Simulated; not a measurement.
`[SiH3][CH2][SbH2]` + `[Cl][SnH3]` → `[SiH3][CH2][SnH2][Cl]` + `[SbH3]`  (formal exchange of groups at a C–Sb bond)

Isolated molecules relaxed with PBE0-D4/def2-TZVP; ΔE leaves out vibrations. CCSD(T)/CBS is the MP2 limit (def2-TZVPP, def2-QZVPP) plus CCSD(T) − MP2 in def2-TZVPP, frozen cores. Functionals use def2-TZVPP. def2 core potentials past Kr. For Sb, Sn outer-core shells are correlated without core-valence functions, which leaves a few kJ/mol of doubt a bond. One conformer a species, not always the lowest.

`[SiH3][CH2][SbH2]`:

```xyz
10

Si   -1.180    0.330    0.295
C     0.323    0.460   -0.801
Sb    1.988   -0.789   -0.188
H    -2.286    1.211   -0.181
H    -0.832    0.732    1.684
H    -1.677   -1.071    0.314
H     0.701    1.485   -0.831
H     0.085    0.173   -1.829
H     1.015   -2.173    0.073
H     1.863   -0.359    1.464
```

`[Cl][SnH3]`:

Cartesian coordinates in Å:
```
Cl -1.121 -1.717 -0.643
Sn 0.096 0.148 0.055
H -0.645 0.682 1.489
H -0.019 1.283 -1.205
H 1.688 -0.396 0.304
```

`[SiH3][CH2][SnH2][Cl]`:

Cartesian coordinates in Å:
```
Si -0.746 0.568 1.393
C -0.232 0.758 -0.396
Sn 0.692 -0.972 -1.238
Cl 2.620 -1.346 0.032
H 0.439 0.325 2.252
H -1.446 1.792 1.870
H -1.677 -0.586 1.521
H -1.106 0.985 -1.015
H 0.477 1.582 -0.508
H -0.256 -2.378 -1.076
H 1.235 -0.727 -2.835
```

`[SbH3]`:

```xyz
4

Sb    0.666    0.240    0.136
H    -0.034   -1.129    0.879
H     0.122   -0.265   -1.401
H    -0.754    1.154    0.386
```

| level | ΔE (eV) |
| --- | --- |
| ωB97M-V | -0.16 |
| B2PLYP | -0.15 |
| MP2/def2-TZVPP | -0.16 |
| CCSD(T)/def2-TZVPP | -0.17 |

Problem. What does CCSD(T)/CBS give? (Best estimate.)

Solution. Computed: -0.17 eV. The listed levels differ from it by 0.01, 0.02, 0.01, 0.00 eV.

Largest T1 diagnostic among the species: 0.014.

CCSD(T)/CBS has its own doubt, a few kJ/mol and more with outer-core shells, so smaller differences from it don't rank the levels.

Wall times of runs on species here (4 to 11 atoms): PBE0-D4/def2-TZVPP single point (4 runs), 0.35 to 4.5 s each on 2 to 4 threads; CCSD(T)/def2-QZVPP single point, 8.5 s on 2 threads; B97M-V/def2-TZVPP single point (3 runs), 2.7 to 75 s each on 2 threads; PBE0-D4/def2-TZVP vibrational analysis (3 runs), 3.5 s to 3.2 min each on 2 threads; MP2/def2-QZVPP single point (3 runs), 4.4 to 28 s each on 2 to 4 threads; CCSD(T)/def2-TZVPP single point (4 runs), 5.5 s to 4.2 min each on 2 to 4 threads. The processor was Arm Neoverse V1 (where recorded). Some hosts were shared with other jobs. The program was a development build.
